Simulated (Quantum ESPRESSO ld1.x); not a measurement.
Values are calculated unless marked as measured or tabulated.
Md LXXXVI, configuration [Ne] 3s2 3p4. Code: ld1.x of Quantum ESPRESSO 7.5. Model: Dirac Kohn-Sham, relativistic LDA (MacDonald-Vosko exchange, VWN5 correlation), spin-unpolarised, spherical densities, point nucleus; open shells fill j = l - 1/2 first.

Unscreened Slater integrals over Kohn-Sham orbitals (hartree). Large and small components are both included.

| integral | value |
|---|---|
| F0(3p3/2,3p3/2) | 6.9913 |
| F2(3p3/2,3p3/2) | 3.4276 |
| F0(3p3/2,3p1/2) | 7.4604 |
| G2(3p3/2,3p1/2) | 3.3017 |
| F0(3p3/2,3s1/2) | 7.2070 |
| G1(3p3/2,3s1/2) | 4.5608 |
| F0(3p3/2,2p3/2) | 9.2630 |
| F2(3p3/2,2p3/2) | 2.5007 |
| G0(3p3/2,2p3/2) | 1.0262 |
| G2(3p3/2,2p3/2) | 1.1197 |
| F0(3p1/2,3p1/2) | 8.0986 |
| F0(3p1/2,3s1/2) | 7.7456 |
| G1(3p1/2,3s1/2) | 4.6248 |
| F0(3p1/2,2p3/2) | 10.418 |
| G2(3p1/2,2p3/2) | 1.1999 |
| F0(3s1/2,3s1/2) | 7.4732 |
| F0(3s1/2,2p3/2) | 9.6690 |
| G1(3s1/2,2p3/2) | 1.0310 |
| F0(2p3/2,2p3/2) | 18.278 |
| F2(2p3/2,2p3/2) | 8.6644 |

The calculation behind this took 0.62 s of wall time on one thread of Intel Xeon at 2.6 GHz. The host was shared, so the time is rough.
